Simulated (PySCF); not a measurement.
**Potential energy of BiAt along the bond**

Set-up: Bi cc-pVDZ-PP with ECP60, At cc-pVDZ-PP with ECP60; scalar-relativistic core potentials (PySCF 2.14). Energies in eV from Bi + At in their ground configurations at the same level. State: ³Σ⁻ (triplet), unpaired electrons π ↑↑.

All columns are PBE0. A positive dipole means Bi(−)At(+).

| R (Å) | E (eV) | μ (D) | Mulliken charge on Bi (basis-dependent) | HOMO (eV) | LUMO (eV) | Mayer bond order | ⟨S²⟩ |
| --- | --- | --- | --- | --- | --- | --- | --- |
| 2.488 | -0.977 | -0.39 | 0.09 | -5.44 | -2.49 | 1.32 | 2.00 |
| 2.604 | -1.609 | -0.90 | 0.13 | -5.61 | -2.62 | 1.26 | 2.00 |
| 2.719 | -1.938 | -1.41 | 0.16 | -5.77 | -2.75 | 1.21 | 2.01 |
| 2.806 | -2.046 | -1.79 | 0.18 | -5.89 | -2.83 | 1.18 | 2.01 |
| 2.893 | -2.071 | -2.16 | 0.20 | -5.99 | -2.92 | 1.15 | 2.01 |
| 2.980 | -2.034 | -2.51 | 0.22 | -6.09 | -3.00 | 1.11 | 2.01 |
| 3.095 | -1.919 | -2.96 | 0.24 | -6.20 | -3.10 | 1.07 | 2.01 |
| 3.240 | -1.712 | -3.48 | 0.26 | -6.31 | -3.35 | 1.02 | 2.03 |
| 3.414 | -1.423 | -4.00 | 0.27 | -6.39 | -3.73 | 0.96 | 2.06 |
| 3.645 | -1.042 | -4.39 | 0.27 | -6.42 | -4.12 | 0.82 | 2.17 |

A fit through these points gives, at Re = 2.880 Å, μ = -2.10 D and dμ/dR = -4.18 D/Å; the reduced mass is 104.7 u.

**Question.** How strong is the fundamental in the double-harmonic approximation, I = 42.26·(dμ/dR)²/μred km/mol?

**Answer.** I = 42.26·(-4.18)²/104.7 = 7.05 km/mol at PBE0.

⟨S²⟩ of the unrestricted solution departs from its pure value on part of the curve, where spin states mix. Spin–orbit coupling is left out, which matters for elements this heavy, above all for dissociation energies. The state is the lowest determinant that a PBE0 search found; another state may lie lower at other levels.
